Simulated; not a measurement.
C$_{2}$H$_{6}$FNSi (`N=CC(F)[SiH3]`). Charge 0, multiplicity 1. Geometry: relaxed with PBE0-D4/def2-TZVP. It is one conformer, not always the lowest.

```xyz
11

N    -0.763    1.667   -1.189
C    -0.561    1.268   -0.008
C    -0.584   -0.144    0.484
F    -0.745   -0.159    1.867
Si    1.047   -1.046    0.051
H    -1.000    0.891   -1.813
H    -0.299    2.006    0.756
H    -1.431   -0.683    0.043
H     2.185   -0.278    0.611
H     1.007   -2.413    0.626
H     1.144   -1.110   -1.429
```

Task: What is the dipole moment at ωB97M-V/def2-TZVPP? (An estimate is asked.)

Result: the program gave: 2.01 D, with components (0.25, -1.95, -0.42) D in this frame, pointing from negative to positive charge.

Task: And with PBE, r2SCAN, B3LYP? (An estimate is asked.)

Result: The calculation gave: PBE 1.90 D, r2SCAN 1.97 D, B3LYP 2.00 D.

Task: Give the Mulliken charges with ωB97M-V, B3LYP, PBE in def2-TZVPP. (Best estimate.)

Result: The calculation gave: 
```tsv
atom	ωB97M-V	B3LYP	PBE
N1	-0.23	-0.23	-0.21
C2	-0.05	-0.07	-0.09
C3	0.02	0.10	0.10
F4	-0.23	-0.24	-0.20
Si5	0.16	0.25	0.18
H6	0.11	0.13	0.14
H7	0.12	0.12	0.10
H8	0.11	0.09	0.08
H9	-0.01	-0.05	-0.03
H10	-0.01	-0.05	-0.04
H11	-0.01	-0.05	-0.04
```

B3LYP here is the variant with VWN-RPA as its local correlation; programs differ in this.

Wall-clock times of runs on this molecule (11 atoms): PBE0-D4/def2-TZVPP single point, 2.3 s; B97M-V/def2-TZVPP single point, 8 s; wB97M-V/def2-TZVPP single point, 11 s; PBE0-D4/def2-TZVP relaxation, 20 s; PBE0-D4/def2-TZVP vibrational analysis, 2.4 min. They ran on 4 threads of Arm Neoverse V2. The hosts were shared with other jobs. The program was a development build.
